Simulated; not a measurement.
Reaction (ligand exchange at a Ga–C bond): `[GaH2][CH]1C[CH2][GeH2]1` + H₂Se → `[GaH2][SeH]` + `C1[CH2][GeH2][CH2]1`

Gas-phase electronic energies from the program, PBE0-D4/def2-TZVP geometries. CCSD(T)/CBS is the MP2 limit (def2-TZVPP, def2-QZVPP) plus CCSD(T) − MP2 in def2-TZVPP, frozen cores. Functionals use def2-TZVPP. For Ga, Ge, Se outer-core shells are correlated without core-valence functions, which leaves a few kJ/mol of doubt a bond. Scalar relativity is left out up to krypton.

| level | ΔE (kJ/mol) |
| --- | --- |
| r2SCAN-D4 | -122.4 |
| ωB97X-V | -118.4 |
| HF/def2-TZVPP | -137.9 |
| SCS-MP2/def2-TZVPP | -114.8 |
| CCSD(T)/def2-TZVPP | -113.8 |
| SCS-MP2/def2-QZVPP | -114.3 |
| HF/CBS(def2) | -137.4 |
| MP2/CBS(def2) | -111.8 |

What does CCSD(T)/CBS give? (Estimate.)

Computed: -112.7 kJ/mol. The listed levels differ from it by -9.7, -5.7, -25.2, -2.1, -1.1, -1.6, -24.7, 0.9 kJ/mol.

Largest T1 diagnostic among the species: 0.012.

In def2-TZVPP, CCSD(T) changes the Hartree–Fock value by +24.1 kJ/mol (the triples alone add +2.7 kJ/mol) and MP2 changes it by +25.1 kJ/mol. The D4 term adds +9.3 kJ/mol with B3LYP and +5.3 kJ/mol with PBE0; it sums over pairs of atoms, weighted by their polarisabilities, and B3LYP, whose exchange is more repulsive, gets the larger term.

B3LYP here is the variant with VWN-RPA as its local correlation; programs differ in this.

CCSD(T)/CBS has its own doubt, a few kJ/mol and more with outer-core shells, so smaller differences from it don't rank the levels.

Wall-clock times of runs on species here (3 to 14 atoms): PBE0-D4/def2-TZVPP single point (4 runs), 0.56 to 3.6 s each on 2 to 4 threads, plus one NVIDIA H100 GPU for one of the runs; PBE0-D4/def2-TZVP vibrational analysis (3 runs), 4.5 to 75 s each on 2 threads, plus one NVIDIA H100 GPU for one of the runs. They ran on AMD EPYC 7R13 or Arm Neoverse V1 (where recorded). Some hosts and some GPUs were shared with other jobs. The program was a development build.
